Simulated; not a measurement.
The gradient vanishes at this geometry of F2Zn, reached from a start meant as ZnF2, here in pieces FZn + F.

```xyz
3

Zn    -0.2419     1.4399    -1.2653
F     -0.0139     0.0826    -0.0726
F      0.2558    -1.5225     1.3379
```
Charge 0, spin multiplicity 3.

A frequency calculation with PBE/def2-TZVP, unrestricted follows. What does it show?

Saddle of order 2, 117i, 117i cm⁻¹. Vibrational wavenumbers (cm⁻¹): 117i, 117i, 172, 550. The lowest imaginary mode moves mainly F2, F3. Stepping along it and relaxing lowers the energy by 90.5 kJ/mol: it rearranges (formed Zn1–F3), and the point group is then C2v (minimum). At the final point <S²> = 2.00. The multiplicity was held at 3; other spin states were not compared, and one may lie lower. At the first point: Which piece holds the spin is not read from the run.
